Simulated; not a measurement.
Results of a calculation; reference values are marked as such.
Effect of the nuclear size on neutral livermorium, [Rn] 5f14 6d10 7s2 7p4. Code: a radial shooting solver on a logarithmic mesh with Libxc functionals. Model: Dirac Kohn-Sham, BLYP, spin-unpolarised, spherical densities, finite nucleus; open shells are shared between the two j in proportion to 2j + 1; Fermi nuclear charge, rms radius 6.12 fm. The rms radius is varied about that value; shifts are against it.

| rms radius (fm) | total energy shift (eV) | density at nucleus (e/bohr^3) | 1s1/2 shift (meV) | 2s1/2 shift (meV) | 6s1/2 shift (meV) | 6p1/2 shift (meV) | 7s1/2 shift (meV) | 7p1/2 shift (meV) | 7p3/2 shift (meV) |
|---|---|---|---|---|---|---|---|---|---|
| 5.2348 | -1120 | 5.932e+07 | -389000 | -87300 | -484 | -83.0 | -74.7 | -7.32 | 3.18 |
| 5.5226 | -756 | 5.616e+07 | -263000 | -59000 | -327 | -56.2 | -50.4 | -4.96 | 2.15 |
| 6.1226 | 0 | 5.053e+07 | 0.000 | 0.000 | 0.000 | 0.000 | 0.000 | 0.000 | 0.000 |
| 6.3063 | 231 | 4.903e+07 | 80400 | 18000 | 99.8 | 17.2 | 15.4 | 1.52 | -0.660 |
| 6.9859 | 1090 | 4.414e+07 | 377000 | 84400 | 468 | 81.2 | 72.1 | 7.17 | -3.10 |

Slopes of the eigenvalues against <r^2> in GHz/fm^2, as finite differences over the two radii next to the reference (eigenvalue slopes, not the field-shift constants of lines): 1s1/2 8950000, 2s1/2 2010000, 6s1/2 11100, 6p1/2 1910, 7s1/2 1720, 7p1/2 169, 7p3/2 -73.3.

Run times: 5 timed runs behind this took 0.25 to 0.26 s of wall time each (median 0.26 s), on one thread (processor not recorded).
